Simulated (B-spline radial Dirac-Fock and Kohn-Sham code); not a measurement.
## How core holes in Pa⁵⁺ decay

System: protactinium as Pa⁵⁺ in the configuration [Xe] 4f14 5d10 6s2 6p6, inside a Watson sphere of charge -5 and radius 3 Å (a model of the Madelung potential; inside it an electron's potential energy is raised by 24.0 eV).

Calculated with a radial B-spline solver, using independent-particle radiative and Coulomb Auger rates from relativistic LDA hole-state orbitals, with Dirac-Fock energies.

Partial widths are in eV. Coster-Kronig decay leaves a hole in the same principal shell; its rates are the weakest part of the model, often 1.5 to 2.5 times too large and more for N holes. Holes without an open Auger channel, or with an unreliable SCF state, are not listed.

```
hole  radiative  Auger  Coster-Kronig  total  fluorescence yield  lifetime (fs)
   K       87.0   2.02              0   89.0               0.977        0.00740
  L1       2.33   2.23           11.6   16.1               0.144         0.0408
  L2       4.01   3.11          0.850   7.97               0.503         0.0826
  L3       3.40   4.54              0   7.94               0.428         0.0829
  M1      0.109   1.61           17.6   19.3             0.00563         0.0341
  M2      0.118   1.72           12.7   14.6             0.00810         0.0452
  M3      0.131   2.37           8.08   10.6              0.0124         0.0622
  M4      0.165   3.20          0.222   3.59              0.0459          0.183
  M5      0.153   3.42              0   3.57              0.0428          0.184
  N1    0.00614  0.407           11.7   12.1            0.000508         0.0544
  N2    0.00766  0.444           12.6   13.1            0.000587         0.0504
  N3    0.00546  0.502           7.62   8.13                   ?              ?
  N4    0.00374  0.604           5.53   6.14            0.000610          0.107
  N5    0.00290  0.692           5.23   5.93            0.000489          0.111
  N6   0.000110  0.114              0  0.115            0.000958           5.75
  N7   0.000100  0.161              0  0.161            0.000622           4.08
```

Task: What are the fluorescence yield and the lifetime of the N3 hole?

Result: The yield is the radiative width over the total, 0.000672, and the lifetime is ħ/Γ = 0.0810 fs.
